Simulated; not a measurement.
Reactions of ClH3OSSi, SMILES `O[SiH](S)Cl`.

Isolated molecules relaxed with PBE0-D4/def2-TZVP; ΔE leaves out vibrations. CCSD(T)/CBS is the MP2 limit (def2-TZVPP, def2-QZVPP) plus CCSD(T) − MP2 in def2-TZVPP, frozen cores. This one scheme is used for every species. Functionals use def2-TZVPP. B3LYP here is the variant with VWN-RPA as its local correlation; programs differ in this. No spin–orbit coupling; open shells (•) take unrestricted orbitals. def2 core potentials past Kr. For In outer-core shells are correlated without core-valence functions, which leaves a few kJ/mol of doubt a bond. Scalar relativity is left out up to krypton. One conformer a species, not always the lowest. Close contacts that the SMILES don't draw, and that count in the energies: S···Al 2.49 Å in `O[SiH]([AlH2])S`.

```tsv
reaction	CCSD(T)/CBS(def2) (kcal/mol)
`O[SiH](S)Cl` + CH₃OH → `CO[SiH](O)Cl` + H₂S	?
`O[SiH](S)Cl` → `[OH]`• + `S[SiH]Cl`•	133.6
`O[SiH](S)Cl` + NH₃ → `N[SiH](O)S` + HCl	9.7
`O[SiH](S)Cl` + H₂S → `O[SiH](S)S` + HCl	?
`O[SiH](S)Cl` + `C[C](=O)[InH2]` → `C[Si](O)(S)Cl` + `O=[CH][InH2]`	-4.2
`O[SiH](S)Cl` + NH₃ → `N[SiH](S)Cl` + H₂O	?
`O[SiH](S)Cl` → H₂O + `S[Si]Cl`	56.6
`O[SiH](S)Cl` → `O[Si]Cl` + H₂S	47.4
`O[SiH](S)Cl` + `[AlH2][SiH2][ZnH]` → `O[SiH]([AlH2])S` + `Cl[SiH2][ZnH]`	8.6
`O[SiH](S)Cl` → HCl + `O[Si]S`	59.4
```

Question: Fill in the missing values. (Estimate.)

Answer: The calculation gave: `O[SiH](S)Cl` + CH₃OH → `CO[SiH](O)Cl` + H₂S: -13.1 kcal/mol; `O[SiH](S)Cl` + H₂S → `O[SiH](S)S` + HCl: +9.8 kcal/mol; `O[SiH](S)Cl` + NH₃ → `N[SiH](S)Cl` + H₂O: +8.9 kcal/mol.

Largest T1 diagnostic: 0.018, for `C[C](=O)[InH2]`.

Wall times of runs on species here (2 to 10 atoms): PBE0-D4/def2-TZVPP single point (21 runs), 0.2 to 7 s each; PBE0-D4/def2-TZVP vibrational analysis (19 runs), 0.8 s to 5.1 min each. They ran on 2 to 4 threads of various AMD EPYC and Arm Neoverse processors (where recorded). Some hosts were shared, and the program was a development build.
